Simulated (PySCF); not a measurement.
A side-by-side comparison of computed properties.

First species: C₄H₈OP₂.
Bonds: C1–P2, P2–C3, P2–C4, C4–P5, P5–C6 (double), C6–O7 (double). Hydrogens: H8, H9, H10 on C1; H11, H12, H13 on C3; H14, H15 on C4.

Second species: C₄H₆N₂O.
Z-matrix (Å and degrees, GFN2-xTB geometry), rows numbered from 1:
```
C 
C   1  1.5310
C   2  1.4809  1  110.30
N   3  1.2923  2  127.82  1    92.98
N   4  1.3492  3  107.27  2  -177.90
C   5  1.2862  4  106.67  3    -0.01
O   6  1.3438  5  112.43  4    -0.01
H   1  1.0878  2  110.61  3    60.37
H   1  1.0864  2  109.93  3  -179.67
H   1  1.0869  2  110.07  3   -59.89
H   2  1.0897  1  110.01  3   119.15
H   2  1.0914  1  109.93  3  -120.10
H   6  1.0696  5  127.35  4  -179.87
```

Levels: wB97X-D/def2-SVPD for dipole moment, HOMO energy, LUMO energy, HOMO–LUMO gap, static isotropic polarisability and electronic spatial extent ⟨r²⟩ about the centre of nuclear charge; TDDFT wB97X-D/def2-SVPD for lowest singlet excitation; TDA wB97X-D/def2-SVPD for lowest triplet excitation (Tamm–Dancoff); GFN2-xTB for rotational constant A and rotational constant C. Geometries: GFN2-xTB. Each species is one conformer at its optimised geometry, gas phase, non-relativistic unless stated. Electronic properties by PySCF.

Dipoles, sizes and rotational constants follow the conformer. The torsions of the flexible species, by atom-mapped SMILES:
- `[CH3:1][P:2]([CH3:3])[CH2:4][P:5]=[C:6]=[O:7]`: C1–P2–C4–P5 54°, P2–C4–P5–C6 -91°
- `[CH3:1][CH2:2][c:3]1[n:4][n:5][cH:6][o:7]1`: C1–C2–C3–N4 93°

```csv
property,column X,column Y
dipole moment,3.58 D,1.18 D
HOMO energy,-9.81 eV,-8.27 eV
LUMO energy,1.38 eV,-0.17 eV
HOMO–LUMO gap,11.19 eV,8.10 eV
lowest singlet excitation,5.88 eV,2.82 eV
lowest triplet excitation (Tamm–Dancoff),4.77 eV,2.51 eV
static isotropic polarisability,60.8 au,102.6 au
electronic spatial extent ⟨r²⟩ about the centre of nuclear charge,712 bohr²,1223 bohr²
rotational constant A,7.176 GHz,2.859 GHz
rotational constant C,1.789 GHz,0.981 GHz
```

(1) Which column belongs to which species?

(2) How does each property change from the first species to the second?

Results:

(1) Column X is the second species and column Y the first. The first has 15 atoms and 70 electrons, the second 13 and 52.

(2) dipole moment +2.40 D; HOMO energy -1.54 eV; LUMO energy +1.55 eV; HOMO–LUMO gap +3.09 eV; lowest singlet excitation +3.06 eV; lowest triplet excitation (Tamm–Dancoff) +2.26 eV; static isotropic polarisability -41.8 au; electronic spatial extent ⟨r²⟩ about the centre of nuclear charge -511 bohr²; rotational constant A +4.317 GHz; rotational constant C +0.808 GHz.

On the first: The polarisability is 15.21 Å³ as a volume (1 au = 0.148185 Å³), or 1.47 au for each of the 70 electrons. The dipole matches unit charges of opposite sign 0.25 Å apart (1 e·Å = 4.8032 D).

On the second: The principal polarisabilities are 47.5, 58.0 and 77.0 au; their mean is the isotropic value.

Run times: of two timed runs behind this (TDDFT wB97X-D/def2-SVPD; inputs of 13 to 15 atoms), the shorter needed 49 s of wall time and the longer 66 s, on one thread of Intel Xeon Platinum 8375C (where recorded). Some hosts were shared with other jobs, which can slow a run.
